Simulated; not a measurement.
Problem. Coulomb parameter of the 4f shell of the erbium ion Er2+ in the model configuration [Xe] 4f10.5 6p1.5, as a second difference U = [E(n + 1) + E(n - 1) - 2 E(n)] / (1)^2 with all orbitals relaxed. "Bare": the charge of the atom changes with n. "Screened": the 6p shell takes up the change at fixed total charge, which measures U(4f,4f) + U(6p,6p) - 2 U(4f,6p). Method: Dirac Kohn-Sham, LDA (Slater exchange, Perdew-Wang correlation), spin-unpolarised, spherical densities, finite nucleus; open shells are shared between the two j in proportion to 2j + 1; Fermi nuclear charge, rms radius 5.2516 fm; computed with a radial shooting solver on a logarithmic mesh with Libxc functionals. Estimate both.

Solution. U(bare) = 19.015 eV, U(screened by 6p) = 9.705 eV.

Cost: 5 timed runs behind this took 0.12 to 0.15 s of wall time each (median 0.13 s), on one thread (processor not recorded).
